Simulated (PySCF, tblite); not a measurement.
Isomers of C5H7FOSi2, one GFN2-xTB conformer each. Single-point energies are computed at PBE0/pcSseg-1 (PySCF, gas phase, no added dispersion term), electronic only.

```csv
SMILES,GFN2-xTB relative energy (kcal/mol)
CC#C[Si@@H]1C[Si@@H](F)C1=O,0.9
O=CC#C[Si@H]1C[Si@@H](F)C1,0.0
```

Conformers: `[CH3:1][C:2]#[C:3][Si@@H:4]1[CH2:5][Si@@H:6]([F:7])[C:8]1=[O:9]` with C3–Si4–C5–Si6 -122°, Si4–C5–Si6–F7 -98°, C5–Si6–C8–O9 167°, C3–Si4–C8–Si6 122°.

**Question.** What does PBE0/pcSseg-1 give for the same structures?

**Answer.** 
| SMILES | PBE0/pcSseg-1 E (Eh) | PBE0/pcSseg-1 (kcal/mol) | GFN2-xTB (kcal/mol) | point group |
| --- | --- | --- | --- | --- |
| O=CC#C[Si@H]1C[Si@@H](F)C1 | -948.08462 | 0.0 | 0.0 | near Cs |
| CC#C[Si@@H]1C[Si@@H](F)C1=O | -948.07028 | 9.0 | 0.9 | C1 |

Both levels put the same isomer lowest. 

**Question.** Which frontier levels, dipoles and rotational constants go with these structures?

**Answer.** 
```tsv
SMILES	HOMO (eV, PBE0/pcSseg-1)	LUMO (eV)	dipole (D)	A, B, C (MHz)
O=CC#C[Si@H]1C[Si@@H](F)C1	-8.08	-2.36	3.73	2376, 488.0, 446.9
CC#C[Si@@H]1C[Si@@H](F)C1=O	-6.19	-2.26	4.07	2561, 547.6, 499.7
```

**Question.** What happens when harmonic zero-point energies from GFN2-xTB frequencies are added?

**Answer.** 
| SMILES | ZPE (kcal/mol) | electronic (kcal/mol) | with ZPE (kcal/mol) |
| --- | --- | --- | --- |
| O=CC#C[Si@H]1C[Si@@H](F)C1 | 62.8 | 0.0 | 0.0 |
| CC#C[Si@@H]1C[Si@@H](F)C1=O | 63.1 | 9.0 | 9.3 |

The zero-point energies span 0.3 kcal/mol. The order is unchanged.

Wall-clock times with 16 atoms in the input: PBE0/pcSseg-1 NMR shielding in PySCF (2 runs), 41 to 55 s each. They ran on one thread of Arm Neoverse V1. The times give a sense of scale. The hosts were shared with other jobs, which can slow a run.
